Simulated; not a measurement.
PBE against B3LYP (VWN5) for Ti(OH)3 (SMILES [OH][Ti]([OH])[OH]), multiplicity 2. Each level is taken at its own relaxed geometries (where no basis is named, def2-TZVP; DFT functionals carry a dispersion term only where D3 is named).

The structure compared is the lowest at B3LYP (VWN5) among those that both levels reach and that pass the checks made (modes over 15 cm⁻¹, clear bonding, no singlet with degenerate open orbitals and, where defined, T1 under 0.022 for singlets or 0.03 for open shells and <S²> within 0.1 of the pure value). Its geometry at B3LYP (VWN5):

```xyz
7

Ti    -0.0006    -0.0002    -0.0003
O      1.5828    -0.1819    -0.8660
H      2.4644    -0.5420    -0.9580
O     -0.2915    -0.8907     1.5526
H     -0.8297    -1.1323     2.3058
O     -1.2917     1.0727    -0.6868
H     -1.6336     1.6745    -1.3472
```
Charge 0, spin multiplicity 2.

```
quantity                                 PBE  B3LYP (VWN5)  PBE − B3LYP (VWN5)
-------------------------------------  -----  ------------  ------------------
mean O–H bond (Å)                      0.967         0.957              +0.010
mean O–Ti bond (Å)                     1.818         1.814              +0.004
highest mode (cm⁻¹)                     3805          3924                -119
harmonic zero-point energy (kcal/mol)  22.93         23.29               -0.36
```

The ab initio and DFT runs are unrestricted. Only some starts were tried; other isomers or loose complexes may lie lower. Modes are matched by rank, not by symmetry. 

B3LYP (VWN5) is itself an approximate functional, so these are differences between two approximations. Differences are taken before rounding.
Like structures have the same bonds, angles within 12° and torsions within 30°; open shells and d-metal species must also agree within 0.045 Å and 12 % in the top mode, and such a diatomic may not be both longer by over 0.015 Å and stiffer by over 3 % at one level, to screen out the grossest mismatches of electronic state.
The multiplicity was held at 2; other spin states were not compared, and one may lie lower.
Bonds are judged by distance (1.2 times the sum of covalent radii, 1.32 for bridging hydrogen, 1.5 where pieces are held stiffly; atoms across a flat four-ring of two O, N, S or halogen bridges, and doubly bridged s-block atoms, are not joined).
